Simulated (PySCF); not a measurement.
## TDDFT excited states: C2H7NSSi2

Species: C₂H₇NSSi₂.
SMILES: `C[Si@@H](C#N)S[SiH3]`

Theory: TDDFT CAM-B3LYP/def2-SVPD, vertical, gas phase, core orbitals frozen in the response (PySCF). One conformer (not necessarily the lowest) at the GFN2-xTB geometry, without solvent, vibrations or thermal averaging. Torsions of this conformer, `[CH3:1][Si@@H:2]([C:3]#[N:4])[S:5][SiH3:6]`: C1–Si2–S5–Si6 -171°.

```
state  E (eV)  E (kJ/mol)  λ (nm)       f  main configurations (H = HOMO, L = LUMO)
   S1    5.89         569   210.4   0.014                                 H→L (94%)
   S2    6.23         601   199.0  0.0069                               H→L+1 (82%)
   S3    6.43         621   192.7  0.0015                               H→L+2 (78%)
   S4    7.04         679   176.2  0.0055                  H-1→L (27%), H-3→L (25%)
   S5    7.21         695   172.0  0.0099      H→L+3 (28%), H→L+4 (22%), H-3→L (9%)
   S6    7.30         704   169.8   0.025                  H→L+3 (38%), H-1→L (18%)
   S7    7.35         709   168.7   0.036   H-1→L+1 (24%), H-1→L (12%), H→L+4 (11%)
   S8    7.39         713   167.7   0.029    H→L+4 (20%), H-2→L (13%), H-1→L+2 (9%)
```

Triplets (Tamm–Dancoff): T1 5.53 eV, H→L (84%); T2 5.93 eV, H-4→L (16%), H→L+1 (11%), H→L+2 (10%); T3 5.99 eV, H→L+1 (37%), H→L+2 (25%).

The lowest singlet lies at 5.89 eV (210 nm, ultraviolet) and is weak; its leading configuration is HOMO→LUMO (94%). The most intense listed level is S7 at 7.35 eV (169 nm, f = 0.036), 1.46 eV above S1. Löwdin shares by element: HOMO sulfur 72%, silicon 18%; LUMO sulfur 20%, silicon 20% or more, carbon 18% or more, nitrogen 16% (atoms not listed hold the other 26%). Weighted by f, the mean energy of these states is 7.10 eV. Orbital energies (eV): HOMO-3 -11.35, HOMO-2 -10.91, HOMO-1 -10.24, HOMO -8.96, LUMO 0.15, LUMO+1 0.44, LUMO+2 0.76. The oscillator strengths of these states sum to 0.127; summed over the whole spectrum of an exact calculation they would give the number of electrons, 70 (Thomas–Reiche–Kuhn). The window holds the lowest 8 singlets.

Time and hardware: the TDDFT CAM-B3LYP/def2-SVPD run behind this (13 atoms in its input) took 82 s of wall time on one thread (processor not recorded).
